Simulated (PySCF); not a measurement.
C5H13OSi: g tensor and hyperfine couplings

Species: C₅H₁₃OSi (doublet state).
Structure used (GFN2-xTB), in Å, numbered top down from 1:
```xyz
20
C5H13OSi angstrom
C      0.1434   -0.9523    0.4490
C     -0.2224    0.2692   -0.2833
C     -1.6101    0.1462   -0.9561
C     -2.7279    0.0116    0.0691
C      0.8263    0.5555   -1.3775
O      2.0911    0.8016   -0.8662
Si     2.8961    0.0189    0.3031
H      0.0561   -1.0113    1.5160
H      0.2521   -1.8715   -0.0970
H     -0.2374    1.1248    0.3990
H     -1.6071   -0.7244   -1.6148
H     -1.7823    1.0326   -1.5703
H     -3.6917   -0.0550   -0.4303
H     -2.5876   -0.8827    0.6710
H     -2.7438    0.8737    0.7317
H      0.8692   -0.3026   -2.0617
H      0.5310    1.4420   -1.9507
H      4.1824    0.6837    0.1258
H      2.3568    0.2741    1.6412
H      3.0005   -1.4234    0.0698
```

The hyperfine couplings belong to this conformer and change with its torsions.

As a line formula: `[CH2][C@H](CC)CO[SiH3]` [radical].

Method used: PySCF, UKS B3LYP, pcH-1 on C H O Si, non-relativistic, mean-field spin-orbit, GIAO. One conformer (not necessarily the lowest) at the GFN2-xTB geometry, without solvent, vibrations or thermal averaging. The geometry wasn't refined by DFT: couplings that depend on bond lengths, twists or pyramidal angles can differ widely from those at the functional's own minimum. No stability test was run, so a lower SCF solution isn't excluded.

* g1, g2, g3: 2.00213, 2.00283, 2.00320
* g_iso: 2.00272
* Form of g: rhombic: the two nearest values differ by 35 % of g3 − g1
* ⟨S²⟩: 0.7536 (exact 0.7500)
* α and β electrons: 33, 32
* HOMO–LUMO gap, α and β orbitals: 6.74, 5.35 eV
* Total energy: -563.06780 Eh
* Basis functions: 315

Isotropic coupling and dipolar principal values T1 to T3, in mT; ρ(0) is the spin density at the nucleus (MHz turned into mT with g_iso):

```
atom  isotope  a_iso  of which spin–orbit     T1     T2    T3  Mulliken spin population  ρ(0) (bohr⁻³)
  C1      13C   3.60                 0.00  -2.78  -2.75  5.53                      1.03         0.0898
  C2      13C  -1.02                 0.00  -0.09  -0.02  0.11                     -0.08        -0.0254
  C3      13C   2.35                 0.00  -0.22  -0.21  0.43                      0.05         0.0586
  C4      13C   0.07                 0.00  -0.05   0.00  0.04                      0.00         0.0017
  C5      13C   1.35                 0.00  -0.15  -0.13  0.28                      0.03         0.0338
  O6      17O  -0.03                 0.00  -0.06   0.02  0.04                      0.00         0.0013
 Si7     29Si  -0.08                 0.00  -0.09   0.04  0.05                      0.01         0.0025
  H8       1H  -2.08                 0.00  -1.34  -0.02  1.36                     -0.04        -0.0131
  H9       1H  -1.99                 0.00  -1.33  -0.02  1.35                     -0.04        -0.0125
 H10       1H   0.21                 0.00  -0.19  -0.14  0.33                      0.00         0.0013
 H11       1H  -0.13                 0.00  -0.18  -0.08  0.25                      0.00        -0.0008
 H12       1H   0.41                 0.00  -0.13  -0.05  0.19                      0.01         0.0025
 H13       1H  -0.03                 0.00  -0.06  -0.03  0.09                      0.00        -0.0002
 H14       1H   0.00                 0.00  -0.17  -0.10  0.27                      0.00         0.0000
 H15       1H   0.02                 0.00  -0.07  -0.05  0.12                      0.00         0.0001
 H16       1H  -0.10                 0.00  -0.13  -0.10  0.23                      0.00        -0.0007
 H17       1H   0.11                 0.00  -0.10  -0.06  0.16                      0.00         0.0007
 H18       1H   1.15                 0.00  -0.04  -0.04  0.09                      0.02         0.0072
 H19       1H   1.08                 0.00  -0.16  -0.09  0.25                      0.01         0.0068
 H20       1H   0.65                 0.00  -0.14  -0.08  0.23                      0.00         0.0041
```

Largest spin populations (Mulliken): C1 (+1.03) and C2 (-0.08). C1 is the only atom above +0.15. The positive populations add up to 1.17 and the negative ones to -0.17, together 2S = 1. The angles at C1 add up to 358.1°, so it is nearly planar; its axial dipolar tensor and the negative couplings of its protons fit spin in a p orbital normal to that plane.

Under fast tumbling the dipolar parts average out, and these isotropic splittings remain (the largest six): 2 × 1H (H8/H9, I = 1/2, 3 lines) with 2.04 mT, 3 × 1H (H18/H19/H20, I = 1/2, 4 lines) with 0.96 mT, 1 × 1H (H12, I = 1/2, 2 lines) with 0.41 mT, 1 × 1H (H10, I = 1/2, 2 lines) with 0.21 mT, 1 × 1H (H11, I = 1/2, 2 lines) with 0.13 mT and 1 × 1H (H17, I = 1/2, 2 lines) with 0.11 mT.

Means are taken over nuclei equivalent by connectivity, which assumes that they swap fast. The three 1H nuclei of mean +26.9 MHz run from 18.2 to 32.2 MHz in the frozen geometry.

The 13C coupling of C1 (100.8 MHz) shows only in satellite lines or after enrichment, since that isotope makes up about 1.07 % of natural carbon.

Cost: the PySCF run behind this (20 atoms in its input) took 87 s (wall time) on one thread of Arm Neoverse V2, with a peak memory of 1.1 GiB. The host was shared, so the time is rough.
